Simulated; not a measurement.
Consider the ligand exchange at a B–N bond: `NB(F)F` + `C[SeH]` → `C[Se]B(F)F` + NH₃.

Computed with an electronic-structure code on PBE0-D4/def2-TZVP structures; ΔE is electronic, products minus reactants. CCSD(T)/CBS adds triple-zeta CCSD(T) − MP2 to the extrapolated MP2 energy (def2 sets, frozen cores). This one scheme is used for every species. Functionals use def2-TZVPP. For Se outer-core shells are correlated without core-valence functions, which leaves a few kJ/mol of doubt a bond. Scalar relativity is left out up to krypton. Each species was taken in one conformer, which may not be the lowest.

`NB(F)F`:

Z-matrix (Å, degrees):
```
N
B 1 1.392
H 1 1.003 2 122.4
H 1 1.003 2 122.4 3 -180.0
F 2 1.330 1 121.2 3 180.0
F 2 1.330 1 121.2 3 -0.0
```

`C[SeH]`:

```xyz
6

C     0.340    0.408    0.125
Se   -0.644   -0.765   -1.080
H    -0.345    0.979    0.748
H     0.901    1.090   -0.512
H     1.033   -0.166    0.736
H    -1.286   -1.547   -0.017
```

`C[Se]B(F)F`:

Z-matrix (Å, degrees):
```
C
Se 1 1.952
H 1 1.087 2 110.0
H 1 1.088 2 106.3 3 -118.9
H 1 1.087 2 110.0 3 122.1
B 2 1.932 1 98.2 3 -59.8
F 6 1.319 2 119.8 1 -179.9
F 6 1.321 2 122.2 1 0.1
```

NH₃:

Cartesian coordinates in Å:
```
N 0.058 -0.022 -0.275
H 0.893 -0.095 0.293
H -0.375 0.866 -0.054
H -0.576 -0.748 0.036
```

```json
{"species": "`NB(F)F`", "PBE energy (Eh)": "-280.49285"}
{"species": "`C[SeH]`", "PBE energy (Eh)": "-2441.65348"}
{"species": "`C[Se]B(F)F`", "PBE energy (Eh)": "-2665.61615"}
{"species": "NH₃", "PBE energy (Eh)": "-56.51059"}
```

Task: Work out ΔE.

Result: ΔE = (-2665.61615) + (-56.51059) − (-280.49285) − (-2441.65348) = 0.01959 Eh = +12.3 kcal/mol. CCSD(T)/CBS gives +12.6 kcal/mol.

Largest T1 diagnostic among the species: 0.011.

From BLYP to BHLYP (50 % exact exchange), in def2-TZVPP and without D4, ΔE moves by +2.6 kcal/mol. In def2-TZVPP, CCSD(T) changes the Hartree–Fock value by −5.3 kcal/mol (the triples alone add −1.1 kcal/mol) and MP2 changes it by −6.1 kcal/mol. At CCSD(T), def2-SVP lies +4.3 kcal/mol from the extrapolated value and def2-TZVPP +0.6 kcal/mol.

Wall-clock times of runs on species here (4 to 8 atoms): CCSD(T)/def2-SVP single point (4 runs), 0.51 to 6.5 s each; PBE0-D4/def2-TZVPP single point (4 runs), 0.46 to 2.3 s each; PBE0-D4/def2-TZVP relaxation (4 runs), 2.4 to 24 s each; CCSD(T)/def2-TZVPP single point (4 runs), 1.6 s to 2.2 min each; PBE0-D4/def2-TZVP vibrational analysis (4 runs), 7.5 s to 1.8 min each. They ran on 2 to 4 threads of AMD EPYC 7R13 or Arm Neoverse V1 (where recorded). Some hosts were shared, so the times are rough. The program was a development build.
